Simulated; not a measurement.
All-electron atom: Cs34+ in [Ar] 3d3 (the NIST ground configuration).

All-electron calculation, Dirac Kohn-Sham, PBE, spin-unpolarised, spherical densities, point nucleus; open shells fill j = l - 1/2 first. Program: a radial shooting solver on a logarithmic mesh with Libxc functionals.

Energy parts (hartree):
total: -6949.5576
kinetic: 7452.8390
electron-nucleus: -15531.3301
Hartree: 1264.0958
exchange-correlation: -135.1622

Orbitals (lengths in bohr, moments of r in powers of bohr; <r^-3> diverges for s and p1/2; r(max) is where P^2 peaks):
[
 {"orbital": "1s1/2", "occ.": "2", "eigenvalue (hartree)": "-1376.635", "<r>": "0.02611", "<r^-3>": "-", "<1/r>": "59.41", "r(max)": "0.01678"},
 {"orbital": "2s1/2", "occ.": "2", "eigenvalue (hartree)": "-266.7333", "<r>": "0.1109", "<r^-3>": "-", "<1/r>": "14.02", "r(max)": "0.09474"},
 {"orbital": "2p1/2", "occ.": "2", "eigenvalue (hartree)": "-255.0160", "<r>": "0.09335", "<r^-3>": "-", "<1/r>": "13.97", "r(max)": "0.07249"},
 {"orbital": "2p3/2", "occ.": "4", "eigenvalue (hartree)": "-241.9116", "<r>": "0.09910", "<r^-3>": "6000", "<1/r>": "12.81", "r(max)": "0.07741"},
 {"orbital": "3s1/2", "occ.": "2", "eigenvalue (hartree)": "-94.99601", "<r>": "0.2795", "<r^-3>": "-", "<1/r>": "5.402", "r(max)": "0.2618"},
 {"orbital": "3p1/2", "occ.": "2", "eigenvalue (hartree)": "-90.44604", "<r>": "0.2669", "<r^-3>": "-", "<1/r>": "5.331", "r(max)": "0.2471"},
 {"orbital": "3p3/2", "occ.": "4", "eigenvalue (hartree)": "-87.46068", "<r>": "0.2764", "<r^-3>": "1404", "<1/r>": "5.036", "r(max)": "0.2566"},
 {"orbital": "3d3/2", "occ.": "3", "eigenvalue (hartree)": "-80.26360", "<r>": "0.2424", "<r^-3>": "236.6", "<1/r>": "4.913", "r(max)": "0.2026"},
 {"orbital": "3d5/2", "occ.": "0", "eigenvalue (hartree)": "-79.57881", "<r>": "0.2454", "<r^-3>": "217.8", "<1/r>": "4.837", "r(max)": "0.2052"}
]

The highest occupied level is 3d3/2 at -2184.1 eV. For comparison, the ionisation energy in NIST's Atomic Spectra Database is 2230 eV (theoretical). In exact Kohn-Sham theory the highest level is minus the ionisation energy, but local and semilocal functionals leave it too shallow, through self-interaction and a potential that decays too fast; potentials with the right tail come closer.

Beside tabulated values, note that spin-unpolarised runs miss the spin-polarisation part of the exchange energy of open shells.

Cost: the calculation behind this needed 0.1 s of wall time on one thread (processor not recorded).
